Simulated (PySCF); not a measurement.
PySCF input file for C4H9AlO, SMILES C=C[CH2][AlH][O]C, PBE/def2-TZVP. The structure is a stationary point at B3LYP-D3(BJ)/def2-SVP. The structure was generated by enumeration; whether it is a known compound was not checked. The values are those of a single conformer.

```python
import numpy as np
from pyscf import gto, scf, dft, lo
from pyscf.data import radii
from pyscf.prop.polarizability import rks as pol

mol = gto.M(
    atom='''
    Al   -0.09073766   -0.20648517    0.79314960
    C     1.54957060   -0.83782745   -0.08509057
    C     1.63404958    0.33185500   -1.01490248
    C     2.08977587    1.56160548   -0.70490181
    H     1.47093889   -1.79819394   -0.61151749
    H     2.38373911   -0.86541771    0.63356247
    H     1.18404082    0.18889985   -2.00634564
    H     2.54753970    1.77718634    0.26667683
    H     2.04408904    2.38156125   -1.42537771
    H    -0.04981113    0.70974481    2.08098350
    O    -1.57434919   -0.56431528    0.03738528
    C    -2.91919808   -0.20263115    0.13581892
    H    -3.55545919   -1.09913118    0.25198169
    H    -3.12412789    0.46637462    0.99468037
    H    -3.25175393    0.31979436   -0.78021526
    ''',
    basis='def2-TZVP',
    charge=0,
    spin=0,
    max_memory=1600,
    verbose=4,
)
mf = dft.RKS(mol, xc='pbe').density_fit(auxbasis='def2-universal-jkfit')
mf.grids.level = 3
mf.conv_tol = 1e-10
mf.max_cycle = 100
mf.kernel()
mf.analyze()

# [left out here: the lines that compute and print the populations, bond orders, multipoles, ESP charges and polarizability]
```

It prints:

```
PySCF version 2.14.0

[INPUT] verbose = 4
[INPUT] num. atoms = 15
[INPUT] num. electrons = 54
[INPUT] charge = 0
[INPUT] spin (= nelec alpha-beta = 2S) = 0
[INPUT] symmetry False subgroup None
[INPUT] Mole.unit = angstrom
[INPUT] Symbol           X                Y                Z      unit          X                Y                Z       unit  Magmom
[INPUT]  1 Al    -0.090737660000  -0.206485170000   0.793149600000 AA   -0.171469326584  -0.390200420084   1.498835519808 Bohr   0.0
[INPUT]  2 C      1.549570600000  -0.837827450000  -0.085090570000 AA    2.928264044678  -1.583264420143  -0.160797873083 Bohr   0.0
[INPUT]  3 C      1.634049580000   0.331855000000  -1.014902480000 AA    3.087906180161   0.627115063068  -1.917887730342 Bohr   0.0
[INPUT]  4 C      2.089775870000   1.561605480000  -0.704901810000 AA    3.949104056025   2.951006671820  -1.332071365610 Bohr   0.0
[INPUT]  5 H      1.470938890000  -1.798193940000  -0.611517490000 AA    2.779671648072  -3.398094065453  -1.155600576481 Bohr   0.0
[INPUT]  6 H      2.383739110000  -0.865417710000   0.633562470000 AA    4.504614070314  -1.635402455248   1.197259551103 Bohr   0.0
[INPUT]  7 H      1.184040820000   0.188899850000  -2.006345640000 AA    2.237512870105   0.356968981471  -3.791443770815 Bohr   0.0
[INPUT]  8 H      2.547539700000   1.777186340000   0.266676830000 AA    4.814152324457   3.358395454918   0.503946172467 Bohr   0.0
[INPUT]  9 H      2.044089040000   2.381561250000  -1.425377710000 AA    3.862768459825   4.500498511377  -2.693573495960 Bohr   0.0
[INPUT] 10 H     -0.049811130000   0.709744810000   2.080983500000 AA   -0.094129393655   1.341223309231   3.932488884739 Bohr   0.0
[INPUT] 11 O     -1.574349190000  -0.564315280000   0.037385280000 AA   -2.975088793531  -1.066401327107   0.070647940290 Bohr   0.0
[INPUT] 12 C     -2.919198080000  -0.202631150000   0.135818920000 AA   -5.516484874556  -0.382917377806   0.256660561334 Bohr   0.0
[INPUT] 13 H     -3.555459190000  -1.099131180000   0.251981690000 AA   -6.718844116168  -2.077056905170   0.476176382505 Bohr   0.0
[INPUT] 14 H     -3.124127890000   0.466374620000   0.994680370000 AA   -5.903746090215   0.881320303248   1.879673480781 Bohr   0.0
[INPUT] 15 H     -3.251753930000   0.319794360000  -0.780215260000 AA   -6.144924352178   0.604323756581  -1.474393159606 Bohr   0.0

nuclear repulsion = 270.320415883122
number of shells = 104
number of NR pGTOs = 365
number of NR cGTOs = 246
basis = def2-TZVP
ecp = {}


[settings echo left out]
init E= -475.300114241713
  HOMO = -0.288544957244206  LUMO = -0.106619969920314  gap/eV = 4.95043
cycle= 1 E= -474.952555521459  delta_E= 0.348  |g|=    1  |ddm|=  2.9
  HOMO = -0.0487371534617244  LUMO = 0.0197013231757845  gap/eV = 1.86231
cycle= 2 E= -473.566315275953  delta_E= 1.39  |g|=  2.6  |ddm|= 3.26
  HOMO = -0.171829501921373  LUMO = -0.03063142821062  gap/eV = 3.84220
cycle= 3 E= -475.114919183439  delta_E= -1.55  |g|= 0.439  |ddm|= 2.85
  HOMO = -0.223096009946556  LUMO = -0.0568075388534949  gap/eV = 4.52494
cycle= 4 E= -475.155958447722  delta_E= -0.041  |g|= 0.185  |ddm|= 0.518
  HOMO = -0.208785004193568  LUMO = -0.0502749143614965  gap/eV = 4.31328
cycle= 5 E= -475.163936514386  delta_E= -0.00798  |g|= 0.0562  |ddm|= 0.198
  HOMO = -0.208825539185639  LUMO = -0.0495228088124091  gap/eV = 4.33485
cycle= 6 E= -475.164467220606  delta_E= -0.000531  |g|= 0.0405  |ddm|= 0.0728
  HOMO = -0.209106401431086  LUMO = -0.0493700017791499  gap/eV = 4.34665
cycle= 7 E= -475.164922631656  delta_E= -0.000455  |g|= 0.00628  |ddm|= 0.0308
  HOMO = -0.208948148371025  LUMO = -0.04941729656564  gap/eV = 4.34106
cycle= 8 E= -475.164932005578  delta_E= -9.37e-06  |g|= 0.00157  |ddm|= 0.00696
  HOMO = -0.208945968186103  LUMO = -0.0494102764514755  gap/eV = 4.34119
cycle= 9 E= -475.164932642982  delta_E= -6.37e-07  |g|= 0.000575  |ddm|= 0.00166
  HOMO = -0.208958326990704  LUMO = -0.0494035098597578  gap/eV = 4.34171
cycle= 10 E= -475.164932706876  delta_E= -6.39e-08  |g|= 0.000258  |ddm|= 0.000548
  HOMO = -0.20896320876904  LUMO = -0.0494127634250487  gap/eV = 4.34159
cycle= 11 E= -475.164932722928  delta_E= -1.61e-08  |g|= 4.92e-05  |ddm|= 0.000235
  HOMO = -0.208957725044394  LUMO = -0.0494085987662832  gap/eV = 4.34155
cycle= 12 E= -475.164932723559  delta_E= -6.31e-10  |g|= 1.34e-05  |ddm|= 5.62e-05
  HOMO = -0.208956815213397  LUMO = -0.0494080641461644  gap/eV = 4.34154
cycle= 13 E= -475.16493272358  delta_E= -2.13e-11  |g|= 1.01e-05  |ddm|= 1.67e-05
  HOMO = -0.208957603853763  LUMO = -0.0494085587328096  gap/eV = 4.34155
cycle= 14 E= -475.164932723604  delta_E= -2.43e-11  |g|= 7.87e-07  |ddm|= 8.14e-06
  HOMO = -0.20895756378566  LUMO = -0.0494085390415292  gap/eV = 4.34155
Extra cycle  E= -475.164932723604  delta_E=    0  |g|= 1.54e-06  |ddm|= 1.84e-06
converged SCF energy = -475.164932723604
**** SCF Summaries ****
Total Energy =                        -475.164932723604238
[...]
pop of  2 C 4f+1          0.00041
pop of  2 C 4f+2          0.00025
pop of  2 C 4f+3          0.00041
pop of  3 C 1s            1.99985
pop of  3 C 2s            1.02936
pop of  3 C 3s            0.00310
pop of  3 C 4s            0.00047
pop of  3 C 5s            0.00005
pop of  3 C 2px           1.06299
pop of  3 C 2py           1.07424
pop of  3 C 2pz           1.10557
pop of  3 C 3px           0.00561
pop of  3 C 3py           0.00440
pop of  3 C 3pz           0.00393
pop of  3 C 4px           0.00072
pop of  3 C 4py           0.00080
pop of  3 C 4pz           0.00028
pop of  3 C 3dxy          0.00096
pop of  3 C 3dyz          0.00086
pop of  3 C 3dz^2         0.00109
pop of  3 C 3dxz          0.00056
pop of  3 C 3dx2-y2       0.00135
pop of  3 C 4dxy          0.00009
pop of  3 C 4dyz          0.00037
pop of  3 C 4dz^2         0.00008
pop of  3 C 4dxz          0.00009
pop of  3 C 4dx2-y2       0.00011
pop of  3 C 4f-3          0.00027
pop of  3 C 4f-2          0.00017
pop of  3 C 4f-1          0.00032
pop of  3 C 4f+0          0.00022
pop of  3 C 4f+1          0.00036
pop of  3 C 4f+2          0.00050
pop of  3 C 4f+3          0.00032
pop of  4 H 1s            0.85999
pop of  4 H 2s            0.00383
pop of  4 H 3s            0.00243
pop of  4 H 2px           0.00021
pop of  4 H 2py           0.00043
pop of  4 H 2pz           0.00017
pop of  5 H 1s            0.85802
pop of  5 H 2s            0.00341
pop of  5 H 3s            0.00237
pop of  5 H 2px           0.00043
pop of  5 H 2py           0.00009
pop of  5 H 2pz           0.00034
pop of  6 H 1s            0.86842
pop of  6 H 2s            0.00433
pop of  6 H 3s            0.00272
pop of  6 H 2px           0.00027
pop of  6 H 2py           0.00013
pop of  6 H 2pz           0.00058
pop of  7 H 1s            0.87357
pop of  7 H 2s            0.00419
pop of  7 H 3s            0.00255
pop of  7 H 2px           0.00035
pop of  7 H 2py           0.00008
pop of  7 H 2pz           0.00056
pop of  8 H 1s            0.86570
pop of  8 H 2s            0.00462
pop of  8 H 3s            0.00260
pop of  8 H 2px           0.00025
pop of  8 H 2py           0.00041
pop of  8 H 2pz           0.00035
pop of  9 H 1s            1.14247
pop of  9 H 2s            0.00193
pop of  9 H 3s            0.00112
pop of  9 H 2px           0.00008
pop of  9 H 2py           0.00099
pop of  9 H 2pz           0.00181
pop of  10 O 1s           1.99993
pop of  10 O 2s           1.59251
pop of  10 O 3s           0.00222
pop of  10 O 4s           0.00058
pop of  10 O 5s           0.00008
pop of  10 O 2px          1.37291
pop of  10 O 2py          1.78527
pop of  10 O 2pz          1.81578
pop of  10 O 3px          0.00221
pop of  10 O 3py          0.00531
pop of  10 O 3pz          0.00538
pop of  10 O 4px          0.00045
pop of  10 O 4py          0.00031
pop of  10 O 4pz          0.00045
pop of  10 O 3dxy         0.00106
pop of  10 O 3dyz         0.00095
pop of  10 O 3dz^2        0.00123
pop of  10 O 3dxz         0.00118
pop of  10 O 3dx2-y2      0.00146
pop of  10 O 4dxy         0.00014
pop of  10 O 4dyz         0.00012
pop of  10 O 4dz^2        0.00013
pop of  10 O 4dxz         0.00023
pop of  10 O 4dx2-y2      0.00014
pop of  10 O 4f-3         0.00027
pop of  10 O 4f-2         0.00003
pop of  10 O 4f-1         0.00002
pop of  10 O 4f+0         0.00011
pop of  10 O 4f+1         0.00019
pop of  10 O 4f+2         0.00020
pop of  10 O 4f+3         0.00026
pop of  11 C 1s           1.99985
pop of  11 C 2s           1.01210
pop of  11 C 3s           0.00290
pop of  11 C 4s           0.00117
pop of  11 C 5s           0.00010
pop of  11 C 2px          0.82218
pop of  11 C 2py          1.11824
pop of  11 C 2pz          1.13743
pop of  11 C 3px          0.00489
pop of  11 C 3py          0.00329
pop of  11 C 3pz          0.00306
pop of  11 C 4px          0.00083
pop of  11 C 4py          0.00022
pop of  11 C 4pz          0.00027
pop of  11 C 3dxy         0.00286
pop of  11 C 3dyz         0.00119
pop of  11 C 3dz^2        0.00105
pop of  11 C 3dxz         0.00277
pop of  11 C 3dx2-y2      0.00184
pop of  11 C 4dxy         0.00009
pop of  11 C 4dyz         0.00017
pop of  11 C 4dz^2        0.00011
pop of  11 C 4dxz         0.00006
pop of  11 C 4dx2-y2      0.00006
pop of  11 C 4f-3         0.00019
pop of  11 C 4f-2         0.00009
pop of  11 C 4f-1         0.00099
pop of  11 C 4f+0         0.00003
pop of  11 C 4f+1         0.00022
pop of  11 C 4f+2         0.00005
pop of  11 C 4f+3         0.00054
pop of  12 H 1s           0.88294
pop of  12 H 2s           0.00410
pop of  12 H 3s           0.00259
pop of  12 H 2px          0.00027
pop of  12 H 2py          0.00058
pop of  12 H 2pz          0.00010
pop of  13 H 1s           0.89805
pop of  13 H 2s           0.00416
pop of  13 H 3s           0.00254
pop of  13 H 2px          0.00021
pop of  13 H 2py          0.00034
pop of  13 H 2pz          0.00052
pop of  14 H 1s           0.88380
pop of  14 H 2s           0.00406
pop of  14 H 3s           0.00259
pop of  14 H 2px          0.00018
pop of  14 H 2py          0.00021
pop of  14 H 2pz          0.00058
 [note: PySCF takes these on meta-Lowdin orbitals]
 ** Mulliken atomic charges  **
charge of    0Al =      0.79179
charge of    1C =     -0.49598
charge of    2C =     -0.08715
charge of    3C =     -0.29908
charge of    4H =      0.13293
charge of    5H =      0.13535
charge of    6H =      0.12355
charge of    7H =      0.11870
charge of    8H =      0.12607
charge of    9H =     -0.14841
charge of   10O =     -0.59111
charge of   11C =     -0.11882
charge of   12H =      0.10942
charge of   13H =      0.09417
charge of   14H =      0.10857
Dipole moment(X, Y, Z, Debye): -0.15331, -0.23486,  0.00409
Mulliken charges [ 0.3893 -0.3371 -0.1163 -0.2743  0.1238  0.1213  0.1162  0.1164  0.1216
 -0.0961 -0.2886 -0.2072  0.1134  0.1046  0.1129] spin [0. 0. 0. 0. 0. 0. 0. 0. 0. 0. 0. 0. 0. 0. 0.]
lowdin charges [ 0.1492 -0.3454 -0.2187 -0.2229  0.1511  0.1584  0.1521  0.127   0.1247
 -0.1006  0.0943 -0.3832  0.1057  0.1027  0.1056] spin [0. 0. 0. 0. 0. 0. 0. 0. 0. 0. 0. 0. 0. 0. 0.]
meta_lowdin charges [ 0.7918 -0.496  -0.0871 -0.2991  0.1329  0.1354  0.1236  0.1187  0.1261
 -0.1484 -0.5911 -0.1188  0.1094  0.0942  0.1086] spin [0. 0. 0. 0. 0. 0. 0. 0. 0. 0. 0. 0. 0. 0. 0.]
IAO charges [ 0.9623 -0.6221 -0.1271 -0.3549  0.1619  0.1634  0.1536  0.1466  0.1553
 -0.2097 -0.6235 -0.199   0.1373  0.1195  0.1364] spin [0. 0. 0. 0. 0. 0. 0. 0. 0. 0. 0. 0. 0. 0. 0.]
bond order Al1-C2: Mayer 0.888, Wiberg (Lowdin) 0.989
bond order Al1-C3: Mayer 0.147, Wiberg (Lowdin) 0.320
bond order C2-C3: Mayer 1.017, Wiberg (Lowdin) 1.319
bond order Al1-C4: Mayer 0.100, Wiberg (Lowdin) 0.160
bond order C2-C4: Mayer 0.060, Wiberg (Lowdin) 0.246
bond order C3-C4: Mayer 1.849, Wiberg (Lowdin) 2.058
bond order C2-H5: Mayer 0.933, Wiberg (Lowdin) 0.839
bond order C2-H6: Mayer 0.925, Wiberg (Lowdin) 0.823
bond order C3-H7: Mayer 0.938, Wiberg (Lowdin) 0.815
bond order C4-H7: Mayer 0.005, Wiberg (Lowdin) 0.111
bond order C3-H8: Mayer 0.011, Wiberg (Lowdin) 0.110
bond order C4-H8: Mayer 0.944, Wiberg (Lowdin) 0.884
bond order C3-H9: Mayer 0.010, Wiberg (Lowdin) 0.118
bond order C4-H9: Mayer 0.951, Wiberg (Lowdin) 0.893
bond order Al1-H10: Mayer 0.926, Wiberg (Lowdin) 0.909
bond order Al1-O11: Mayer 1.229, Wiberg (Lowdin) 1.570
bond order Al1-C12: Mayer 0.047, Wiberg (Lowdin) 0.204
bond order O11-C12: Mayer 0.995, Wiberg (Lowdin) 1.573
bond order C12-H13: Mayer 0.964, Wiberg (Lowdin) 0.939
bond order C12-H14: Mayer 0.959, Wiberg (Lowdin) 0.932
bond order C12-H15: Mayer 0.963, Wiberg (Lowdin) 0.939
dipole / D [-0.1533 -0.2349  0.0041] traceless quadrupole (Buckingham) / D A [[ 0.415  -0.8861  0.893 ]
 [-0.8861  0.4824 -3.5696]
 [ 0.893  -3.5696 -0.8975]]
ESP charges [ 0.8028 -0.7769  0.2272 -0.6233  0.2034  0.2216  0.0818  0.2194  0.2007
 -0.2468 -0.4068 -0.1498  0.0908  0.0681  0.0877]
Isotropic polarizability 84.0419254852
Polarizability anisotropy 14.9442986932
 [note: PySCF takes this from the diagonal elements alone (xx 93.22, yy 82.82, zz 76.09 bohr^3), so it depends on the axes; the off-diagonal elements (xy 10.89, xz -5.86, yz -4.00 bohr^3) make the rotationally invariant anisotropy much larger]
```

Self-consistency was reached.
